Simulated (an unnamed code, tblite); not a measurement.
Cost and result up the ladder for W(CtBu)Me3 (C₈H₁₈W) (27 atoms). Total charge 0; singlet. Geometry: PBE-D4/def2-SVP.

```csv
atom,x (Å),y (Å),z (Å)
W1,0.462,0.183,-1.604
C2,-0.024,-0.008,0.085
C3,-0.438,-0.175,1.510
C4,-0.594,1.219,2.161
C5,-1.787,-0.930,1.562
C6,0.643,-0.985,2.262
H7,0.362,1.779,2.129
H8,-0.903,1.118,3.223
H9,-1.362,1.818,1.631
H10,-2.115,-1.066,2.614
H11,-1.697,-1.931,1.094
H12,-2.575,-0.368,1.022
H13,1.621,-0.463,2.231
H14,0.775,-1.987,1.806
H15,0.355,-1.122,3.326
C16,2.382,1.058,-1.419
H17,2.824,1.222,-2.431
H18,3.073,0.419,-0.827
H19,2.321,2.037,-0.895
C20,-1.048,1.459,-2.361
H21,-0.869,1.659,-3.446
H22,-1.057,2.430,-1.818
H23,-2.061,1.016,-2.243
C24,0.429,-1.814,-2.306
H25,-0.571,-2.284,-2.179
H26,1.152,-2.443,-1.740
H27,0.703,-1.842,-3.388
```

The unnamed code on 4 threads of Arm Neoverse V2 on a shared host; xTB runs through tblite. Times are rough, summed over both states, and most runs start from the orbitals of an earlier one. No level here is sound enough to serve as a yardstick. The other state is a triplet.

In the def2 sets W takes a core potential; there is no spin–orbit coupling. The xTB rows come from tblite.

xTB has no spin-polarisation term.

| level | functions | vertical triplet (eV) | remarks |
| --- | --- | --- | --- |
| PBE-D4/def2-TZVP | 396 | 2.80 | restricted SCF unstable in HF (singlet) |
| r2SCAN-D4/def2-TZVP (with forces) | 396 | 2.64 | restricted SCF unstable in HF (singlet) |
| GFN2-xTB | 59 | 2.31 | – |
| GFN1-xTB | 77 | 3.21 | – |

Q: Estimate how long each takes.

A: PBE-D4/def2-TZVP 50 s; r2SCAN-D4/def2-TZVP (with forces) 1.8 min. On shared hardware such times vary by a factor of up to 3.

Wall-clock times with 27 atoms in the input: PBE-D4/def2-TZVP single point in the unnamed code (2 runs), 8 to 42 s each on 4 threads; r2SCAN-D4/def2-TZVP single point in the unnamed code (2 runs), 18 to 92 s each on 4 threads. They ran on Arm Neoverse V2. The times give a sense of scale, and aren't a controlled comparison. The machines were shared, so the times are rough. The unnamed code was a development build.
